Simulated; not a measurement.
Isoelectronic series with 75 electrons, all held in the configuration [Xe] 4f14 5d7, which need not be the ground one along the series. Calculated with a radial shooting solver on a logarithmic mesh with Libxc functionals: Dirac Kohn-Sham, PBE, spin-unpolarised, spherical densities, finite nucleus; open shells are shared between the two j in proportion to 2j + 1; Fermi nuclear charge, rms radius of each element as measured or else 0.836 A^(1/3) + 0.57 fm. Total energies (hartree) and mean radii <r> (bohr) (* marks an orbital that is empty in some or all of the ions):

ion    E (hartree)  6p1/2*  6s1/2*   5d5/2   5d3/2   5p3/2
Rn11+  -23577.2746   1.592   1.493  0.9959  0.9727  0.8662
Pa16+  -27207.7514   1.307   1.246  0.8455  0.8255  0.7606
Cm21+  -31189.0188   1.115   1.073  0.7396  0.7213  0.6791
Md26+  -35552.7571  0.9731  0.9435  0.6595  0.6422  0.6139
Sg31+  -40338.8097  0.8621  0.8406  0.5963  0.5795  0.5603
Rg36+  -45598.8883  0.7718  0.7561  0.5448  0.5283  0.5154
Lv41+  -51402.4839  0.6960  0.6849  0.5018  0.4855  0.4771

Time and hardware: 7 timed runs behind this took 0.14 to 0.16 s of wall time each (median 0.15 s), on one thread (processor not recorded).
